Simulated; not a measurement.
`B[SiH](C)[SiH3]`, one more setting.

```yaml
crystal:
  periodic: [false, false, false]
  atoms:
    - {symbol: B, position_ang: [1.589065, 1.109341, -0.655910]}
    - {symbol: Si, position_ang: [0.000558, 0.550704, 0.397011]}
    - {symbol: C, position_ang: [0.278822, -0.734726, 1.742818]}
    - {symbol: Si, position_ang: [-1.324475, -0.383909, -1.317761]}
    - {symbol: H, position_ang: [1.582748, 2.130895, -1.278353]}
    - {symbol: H, position_ang: [2.535604, 0.387891, -0.787957]}
    - {symbol: H, position_ang: [-0.788631, 1.700827, 0.928747]}
    - {symbol: H, position_ang: [-0.669265, -1.085279, 2.155532]}
    - {symbol: H, position_ang: [0.870000, -0.315360, 2.560107]}
    - {symbol: H, position_ang: [0.818563, -1.595741, 1.342548]}
    - {symbol: H, position_ang: [-1.655109, 0.624363, -2.360234]}
    - {symbol: H, position_ang: [-0.621272, -1.521761, -1.972233]}
    - {symbol: H, position_ang: [-2.596210, -0.902046, -0.739516]}
basis:
  gaussian: {orbitals: cc-pVTZ}
total_charge: -1
magnetization: {spin_polarized: false, initial_magnetization: 1}
hamiltonian: {xc: {name: B3LYP5}}
accuracy: high
output: {forces: true}
```

```sh
$ dft run in.yaml --threads 4 --pin off --events-out ev --progress --plain --max-ram 10444MiB
```

It prints (some lines left out):

```
Functional definition: B3LYP5
4555 factors; integrals over basis functions are off by at most 1.5e-8 eV
mean field evaluation 1: about -17606.7597 eV, gradient 4.5e1 eV
mean field evaluation 2: about -17606.8606 eV, gradient 4.5e1 eV
mean field evaluation 4: about -17611.9379 eV, gradient 1.4e1 eV
mean field evaluation 8: about -17612.7908 eV, gradient 1.6e0 eV
mean field evaluation 16: about -17612.8001 eV, gradient 5.1e-4 eV
mean field -17612.80010461 eV, -647.2584654595 hartree, gradient 5.0e-8 eV, S^2 0.750000; 2 other end points of the search recorded, 0 dependent functions left out
reference -17612.80015612 eV, -647.2584673525 hartree; 25, 24 occupied and 229, 230 virtual orbitals, 4555 factors
Total energy: -17612.80015612 eV, -647.2584673525 hartree
Atom 0 at     1.589065     1.109341    -0.655910 Å, force    -0.062314     0.011985     0.388829 eV/Å
Atom 1 at     0.000558     0.550704     0.397011 Å, force     1.136340     0.625746    -1.359331 eV/Å
Atom 2 at     0.278822    -0.734726     1.742818 Å, force    -0.255197    -0.307351     0.447314 eV/Å
Atom 3 at    -1.324475    -0.383909    -1.317761 Å, force     0.222072     0.173194     0.791512 eV/Å
Atom 4 at     1.582748     2.130895    -1.278353 Å, force    -0.045963     0.207804    -0.067888 eV/Å
Atom 5 at     2.535604     0.387891    -0.787957 Å, force     0.130637    -0.187280    -0.001202 eV/Å
Atom 6 at    -0.788631     1.700827     0.928747 Å, force    -0.344743     0.023574     0.263913 eV/Å
Atom 7 at    -0.669265    -1.085279     2.155532 Å, force    -0.007496    -0.138901     0.112589 eV/Å
Atom 8 at     0.870000    -0.315360     2.560107 Å, force     0.044374     0.008816    -0.012857 eV/Å
Atom 9 at     0.818563    -1.595741     1.342548 Å, force     0.002857     0.037017    -0.012270 eV/Å
Atom 10 at    -1.655109     0.624363    -2.360234 Å, force    -0.125184    -0.026046    -0.101055 eV/Å
Atom 11 at    -0.621272    -1.521761    -1.972233 Å, force    -0.086837    -0.105636    -0.103495 eV/Å
Atom 12 at    -2.596210    -0.902046    -0.739516 Å, force    -0.608546    -0.322921    -0.346060 eV/Å
Dipole moment:    -0.791504    -0.624876     0.496304 e Å
```

Run time 32 s (4 threads of an Arm Neoverse V1 on a shared host); peak host memory 2.1 GiB.
